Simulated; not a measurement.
Species: Po37+. Configuration: [Kr] 4d10 6p1 (not the ground configuration).

All-electron calculation, Dirac Kohn-Sham, PBE, spin-unpolarised, spherical densities, finite nucleus; open shells are shared between the two j in proportion to 2j + 1; Fermi nuclear charge, rms radius 5.5628 fm. Program: a radial shooting solver on a logarithmic mesh with Libxc functionals.

Energy parts (hartree):
total: -21435.6231
kinetic: 25293.0673
electron-nucleus: -51706.7931
Hartree: 5321.4816
exchange-correlation: -343.3788

Orbitals (lengths in bohr, moments of r in powers of bohr; r(max) is where P^2 peaks; r(90%) holds 90 % of the orbital's charge):
| orbital | occ. | eigenvalue (hartree) | r(90%) | r(max) | <1/r> | small-component weight |
|---|---|---|---|---|---|---|
| 1s1/2 | 2 | -3475.499 | 0.0285 | 0.009480 | 105.1 | 1.03e-01 |
| 2s1/2 | 2 | -673.3798 | 0.102 | 0.05550 | 26.11 | 2.39e-02 |
| 2p1/2 | 2 | -649.6908 | 0.0887 | 0.04042 | 26.07 | 2.40e-02 |
| 2p3/2 | 4 | -559.4964 | 0.101 | 0.04837 | 20.52 | 2.10e-02 |
| 3s1/2 | 2 | -206.2079 | 0.246 | 0.1559 | 9.624 | 8.17e-03 |
| 3p1/2 | 2 | -195.5528 | 0.238 | 0.1450 | 9.532 | 8.11e-03 |
| 3p3/2 | 4 | -175.0266 | 0.260 | 0.1608 | 8.087 | 7.26e-03 |
| 3d3/2 | 4 | -157.6585 | 0.234 | 0.1247 | 7.967 | 7.11e-03 |
| 3d5/2 | 6 | -153.3277 | 0.240 | 0.1290 | 7.652 | 6.88e-03 |
| 4s1/2 | 2 | -85.88262 | 0.494 | 0.3385 | 4.403 | 3.28e-03 |
| 4p1/2 | 2 | -81.19579 | 0.495 | 0.3340 | 4.319 | 3.21e-03 |
| 4p3/2 | 4 | -75.09805 | 0.531 | 0.3610 | 3.830 | 2.92e-03 |
| 4d3/2 | 4 | -67.57415 | 0.529 | 0.3458 | 3.696 | 2.76e-03 |
| 4d5/2 | 6 | -66.32649 | 0.539 | 0.3533 | 3.590 | 2.69e-03 |
| 6p1/2 | 0.333333 | -27.88434 | 1.37 | 1.052 | 1.473 | 9.06e-04 |
| 6p3/2 | 0.666667 | -26.70924 | 1.42 | 1.101 | 1.379 | 8.65e-04 |

The highest occupied level is 6p3/2 at -726.80 eV. Summed over all electrons, <r^2> = 4.445 bohr^2, which gives a Langevin (diamagnetic) susceptibility term of -3.52 x 10^-6 cm^3/mol.

Time and hardware: the run behind this took 0.16 s of wall time on one thread of Arm Neoverse N1. The host was shared with other jobs.
